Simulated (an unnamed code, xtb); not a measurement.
One start, two levels: GeF3(CH3), start shape: trigonal monopyramidal, C at the apex.

```xyz
8

Ge    -0.3588    -0.7606    -0.8006
C      0.2745     0.5819     0.6125
H      0.4412     0.0643     1.5572
H      1.2048     1.0448     0.2834
H     -0.4851     1.3514     0.7495
F     -0.4565     0.6009    -2.0503
F     -1.8320    -1.1652     0.2441
F      1.2120    -1.7175    -0.5955
```
Charge 0, spin multiplicity 1.

With GFN2-xTB as run in xtb the first stationary point (minimum) lies 33.1 kcal/mol below the start; the intended bonds are there, in a shape that is four-coordinate with largest angles of 116° and 116°; point group C3v.

Q: What does PBE0/def2-TZVP, restricted (unnamed code) give from the same start?

A: The same connectivity: the first stationary point (minimum) lies 66.2 kcal/mol below the start; the intended bonds are there, in a shape that is tetrahedral; point group C3v.
Bonds (Å): Ge1–C2 1.911, Ge1–F6 1.714, Ge1–F7 1.714, Ge1–F8 1.714, C2–H3 1.090, C2–H4 1.090, C2–H5 1.090; angles (°): C2–Ge1–F6 113.3, C2–Ge1–F7 113.3, C2–Ge1–F8 113.3, F6–Ge1–F7 105.4, F6–Ge1–F8 105.4, F7–Ge1–F8 105.4, Ge1–C2–H3 109.2, Ge1–C2–H4 109.2, Ge1–C2–H5 109.2, H3–C2–H4 109.7, H3–C2–H5 109.7, H4–C2–H5 109.7.  Bonds are judged by distance (1.2 times the sum of covalent radii, 1.32 for bridging hydrogen, 1.5 where pieces are held stiffly; atoms across a flat four-ring of two O, N, S or halogen bridges, and doubly bridged s-block atoms, are not joined).
